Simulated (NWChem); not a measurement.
|  | SMILES | formula | geometry optimised at |
|---|---|---|---|
| A | [C@H]1(C=CB1O)F | C3H4BFO | PBE0/def2-SVP |
| B | [CH3][Al]([SH])[Cl] | CH4AlClS | PBE0/def2-SVP |
| C | [CH3][Ti]([F])=[S] | CH3FSTi | PBE0/def2-SVP |
| D | [O+]#[C-]->[Ag][I] | CAgIO | PBE0/def2-SVP |

### Question
Rank by dipole moment, lowest first, as NWChem gives it at N12/def2-SVP; def2 core potentials past Kr. Flexible species stand in one conformer each, which need not be the lowest.

### Answer
A (0.84 D), B (2.68 D), C (3.82 D), D (4.38 D)
